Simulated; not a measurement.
Gas-phase reaction R1 → P1, each structure at its B3LYP-D3(BJ)/def2-TZVP stationary point, reached from a drawn start; harmonic modes at that level show minima.
P1, C6H6 (SMILES C#CCC=C=C) (charge 0, multiplicity 1):
| atom | x (Å) | y (Å) | z (Å) |
|---|---|---|---|
| C | 2.6599 | 0.5357 | 0.3177 |
| C | 1.5176 | 0.1468 | -0.1678 |
| C | 0.3709 | -0.2417 | -0.6415 |
| C | -0.7545 | -0.7841 | 0.2178 |
| C | -1.9935 | -0.0319 | 0.0507 |
| C | -3.0038 | 0.5959 | -0.1047 |
| H | 2.8216 | 1.5634 | 0.6236 |
| H | 3.4908 | -0.1521 | 0.4291 |
| H | 0.1810 | -0.1800 | -1.7085 |
| H | -0.4518 | -0.7719 | 1.2666 |
| H | -0.9386 | -1.8311 | -0.0466 |
| H | -3.8995 | 1.1511 | -0.2365 |
R1, C6H6 (SMILES c1ccccc1) (charge 0, multiplicity 1):
```xyz
12

C     -0.7949     1.1404     0.0331
C     -1.3845    -0.1157    -0.0577
C     -0.5896    -1.2561    -0.0908
C      0.7949    -1.1404    -0.0331
C      1.3845     0.1157     0.0577
C      0.5896     1.2561     0.0908
H     -1.4138     2.0283     0.0589
H     -2.4624    -0.2057    -0.1026
H     -1.0486    -2.2340    -0.1615
H      1.4138    -2.0283    -0.0589
H      2.4624     0.2057     0.1026
H      1.0486     2.2340     0.1615
```

P less R. No zero-point or thermal terms. One arrangement of each flexible species, with no search for the lowest.

Frozen-core correlation throughout. CBS(a, b) extrapolates the correlation energy as X⁻³ and adds the Hartree–Fock energy of set b.

Codes used: unnamed code (Gaussian orbitals). No computed number here is a measurement.

Q: What is the computed reaction energy (CAM-B3LYP/def2-TZVPP)?

A: 3.64 eV

Q: Predict the reaction energy from SVWN5/def2-TZVPP.

A: 4.07 eV

Q: What is the computed reaction energy (MP2/CBS(cc-pVTZ, cc-pVQZ))?

A: 3.88 eV

The program is a code for electronic structure.
